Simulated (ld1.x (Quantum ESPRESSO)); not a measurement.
## Before and after: TM potential for radium (Ra)

| Property | Result |
| --- | --- |
| Element | radium (Ra) |
| Generator | ld1.x (Quantum ESPRESSO) 7.5 |
| Type | norm-conserving Troullier–Martins (Kleinman–Bylander form) |
| Functional | LDA (PZ) |
| Relativity | scalar-relativistic |
| Frozen core | [Xe] 4f14 5d10 |
| Valence charge | 10 |
| Reference configuration | 6s2 6p6 6d0 7s0 7p0 (charge +2) |
| Partial waves | 6s (bound): rc 2.70 bohr; 6p (bound): rc 2.00 bohr; 6d (bound, empty): rc 3.35 bohr |
| Local potential | the d channel |
| Core correction | none |

Change: all radii scaled by about 1.15 (s 3.10, p 2.30, d 3.84 bohr).

Cutoffs: the cutoffs (Ry, on a coarse ladder) from which the occupation-weighted sum of valence levels, in a spherical-Bessel basis at the reference potential, stays within 10 and 1 mRy of its value at 400 Ry; they do not see the model core or the augmentation charge, which bear on the density cutoff. Errors are all-electron minus pseudo energies relative to the spin-unpolarised reference configuration.

Task: How do hardness, ghosts and transferability respond?

Result: The potential gets softer (35 Ry and 45 Ry → 25 Ry and 40 Ry); of the 9 tests that both files solve, the error grows in 8 and shrinks in 0 by more than 15 % and 0.3 meV (median size 665.4 → 890.3 meV); neither file shows a bound ghost. A larger radius leaves more room for a smooth pseudo-wave, so fewer plane waves are needed. More of the atom is replaced by a form fitted at one configuration, so other configurations suffer.

| quantity | base | changed |
| --- | --- | --- |
| cutoff, loose | 35 Ry | 25 Ry |
| cutoff, tight | 45 Ry | 40 Ry |
| loose cutoff by channel (10 mRy a level) | s 10 Ry, p 18 Ry | s 8 Ry, p 15 Ry |
| bound ghosts | none | none |
| error for 6s2 6p6 6d0 7s2 7p0, meV [ΔE -16.00 eV] | +899 | +1198 |
| error for 6s2 6p6 6d0 7s1 7p0, meV [ΔE -10.36 eV] | +644 | +848 |
| error for 6s2 6p6 6d0 7s1.5 7p0, meV [ΔE -13.75 eV] | +807 | +1069 |
| error for 6s2 6p6 6d1 7s0 7p0, meV [ΔE -8.68 eV] | -0.6 | -0.7 |
| error for 6s1 6p6 6d0 7s2 7p0, meV [ΔE 24.21 eV] | +1935 | +2412 |
| error for 6s2 6p6 6d0.5 7s1.5 7p0, meV [ΔE -15.00 eV] | +665 | +890 |
| error for 6s2 6p6 6d0 7s1 7p1, meV [ΔE -13.56 eV] | +539 | +719 |
| error for 6s2 6p6 6d0 7s1 7p0 (spin-polarised), meV [ΔE -10.49 eV] | +646 | +850 |
| error for 6s2 6p6 6d0 7s1.5 7p0 (spin-polarised), meV [ΔE -13.77 eV] | +808 | +1070 |

Timing: of two timed runs behind this, the shorter needed 2 s of wall time and the longer 3 s, on one thread (processor not recorded).
